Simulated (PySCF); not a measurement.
Someone meant to run CAMB3LYP/STO-3G (PySCF) on AlI3, charge +1, doublet, geometry from GFN2-xTB (such geometries of metal compounds can be far from the true shape) (a state made from the parent by changing its charge; the spin is typed, not shown lowest) (all electrons, no relativity).

PySCF was given this input:
```python
from pyscf import gto, scf, dft

mol = gto.Mole()
mol.atom = '''
Al   -0.00000000   -0.00000000    0.00000000
I    -2.07224778   -1.45191554   -0.05314985
I     0.00664891    2.23940983   -1.17902243
I     2.06559887   -0.78749429
'''
mol.basis = 'sto-3g'
mol.charge = 1
mol.spin = 1
mol.verbose = 4
mol.build()

mf = dft.UKS(mol)
mf.xc = 'camb3lyp'
mf.kernel()
```

The log (banner, timings and long lists left out):

```
Traceback (most recent call last):
  File "input.py", line 14, in <module>
  File "site-packages/pyscf/gto/mole.py", line 2558, in build
  File "site-packages/pyscf/gto/mole.py", line 394, in format_atom
  File "site-packages/pyscf/gto/mole.py", line 394, in <listcomp>
  File "site-packages/pyscf/gto/mole.py", line 372, in str2atm
ValueError: Coordinates error in I     2.06559887   -0.78749429
```

Problem. Why isn't this the intended calculation, and what should change?

Solution. The z coordinate of atom 4 was lost. The program stops before any SCF cycle: `ValueError: Coordinates error in I     2.06559887   -0.78749429`. Mend: give three coordinates.
```diff
 mol.atom = '''
-Al   -0.00000000   -0.00000000    0.00000000
-I    -2.07224778   -1.45191554   -0.05314985
-I     0.00664891    2.23940983   -1.17902243
-I     2.06559887   -0.78749429
+    Al   -0.000000   -0.000000    0.000000
+    I    -2.072248   -1.451916   -0.053150
+    I     0.006649    2.239410   -1.179022
+    I     2.065599   -0.787494    1.232172
 '''
```
The mended run converges to -20798.58005 Eh.
